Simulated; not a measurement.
Species: Ar I. Configuration: [Ar].

All-electron calculation, non-relativistic Kohn-Sham, exchange-only LDA, spin-polarised, spherical densities, point nucleus. Program: a radial shooting solver on a logarithmic mesh with Libxc functionals.

Energy parts (hartree):
total: -524.51743
kinetic: 524.51743
electron-nucleus: -1252.20669
Hartree: 230.94672
exchange: -27.77488

Orbitals (lengths in bohr, moments of r in powers of bohr; r(max) is where P^2 peaks):
orbital,occ.,eigenvalue (hartree),r(max)
1s,2,-113.7159,0.05668
2s,2,-10.72988,0.3417
2p,6,-8.37817,0.2815
3s,2,-0.83285,1.179
3p,6,-0.33380,1.291

The highest occupied level is 3p at -9.083 eV. Summed over all electrons, <r^2> = 26.80 bohr^2, which gives a Langevin (diamagnetic) susceptibility term of -21.2 x 10^-6 cm^3/mol.

The run behind this took 0.13 s (wall time) on one thread (processor not recorded).
